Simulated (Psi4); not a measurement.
BO, charge +1, singlet, geometry from GFN2-xTB (a state made from the parent by changing its charge), atoms displaced at random by about 0.02 Å a coordinate. Base run: PBE/STO-3G in Psi4.

The Psi4 input:
```
memory 2 GB

molecule mol {
1 1
B    -0.004931   -0.018316   -0.726195
O     0.001546   -0.016432    0.419314
}

set {
  basis sto-3g
  reference rks
}

optimize('pbe')
print_variables()
```

Each row names what was changed in the base input (with any setting that the change needs).

| change | ΔE vs base (kJ/mol) | optimiser steps |
|---|---|---|
| base | 0.00 | 6 |
| g_convergence = turbomole | 0.00 | 6 |
| opt_coordinates = both | 0.00 | 6 |
| g_convergence = gau | 0.00 | 6 |
| intrafrag_hess = fischer | 0.00 | 6 |
| hess_update = bofill | 0.00 | 6 |
| hess_update = powell | 0.00 | 6 |
